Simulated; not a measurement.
Ligand exchange: C2H6O2Si + SiH3(CF3) → C2H8O2Si2 + CHF3

Species: C2H6O2Si `C=C[SiH](O)O`, singlet; SiH3(CF3), singlet; C2H8O2Si2 `C=C[Si](O)(O)[SiH3]`, singlet; CHF3 `FC(F)F`, singlet. The partners trade H for SiH3: Si–H and C–SiH3 bonds give way to Si–SiH3 and C–H.

Shapes, held fixed at every level: PBE0-D4/def2-TZVP. Flexible molecules stand in one conformer, not always the lowest. Programs: an electronic-structure code. Electronic energies: no zero-point or thermal term.

| level | kind | ΔE (kJ/mol) | less CCSD(T)/CBS estimate |
| --- | --- | --- | --- |
| r2SCAN-D4/def2-TZVPP | meta-GGA | -27.1 | -2.4 |
| B3LYP-D4/def2-TZVPP | global hybrid | -26.1 | -1.4 |
| PBE0-D4/def2-TZVPP | global hybrid | -36.7 | -12.0 |
| wB97X-V/def2-TZVPP | range-separated hybrid | -23.8 | +0.9 |
| B2PLYP/def2-TZVPP | double hybrid | -22.4 | +2.3 |
| CCSD/def2-TZVPP | coupled cluster or CI | -27.3 | -2.6 |
| CCSD(T)/CBS estimate | coupled cluster or CI | -24.7 | 0.0 |

The highest level, CCSD(T)/CBS estimate, gives ΔE = -24.7 kJ/mol; the levels span -36.7 to -22.4. The column of differences is taken from that level and isn't an error. No measured value is set beside it here. The CBS estimate extrapolates MP2 from def2-TZVPP and def2-QZVPP and adds CCSD(T) − MP2 in the triple-zeta set, cores frozen.

Run times: 27 of the runs behind this (inputs of 5 to 14 atoms) took 0.65 s to 2.3 min of wall time each (median 3.1 s), on 2 to 4 threads of AMD EPYC 7R13 or Arm Neoverse V2, plus one NVIDIA H100 GPU for 6 of the runs. The hosts and some GPUs were shared, and the program was a development build.
